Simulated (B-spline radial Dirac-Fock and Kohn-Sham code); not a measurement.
These are calculated numbers from a B-spline atomic structure program; the model is a relativistic independent-particle model: LDA orbitals of the hole state, radiative multipoles to third order, Auger rates from the Coulomb interaction with a continuum orbital, Dirac-Fock energies. Free neutral atoms.

**Question.** Order these holes by natural width, smallest first.
A. Ca L3 (2p3/2)
B. Db K (1s)
C. Po L2 (2p1/2)
D. As K (1s)
E. U M4 (3d3/2)

**Answer.** A (0.216 eV), D (2.05 eV), E (3.75 eV), C (6.46 eV), B (156 eV).
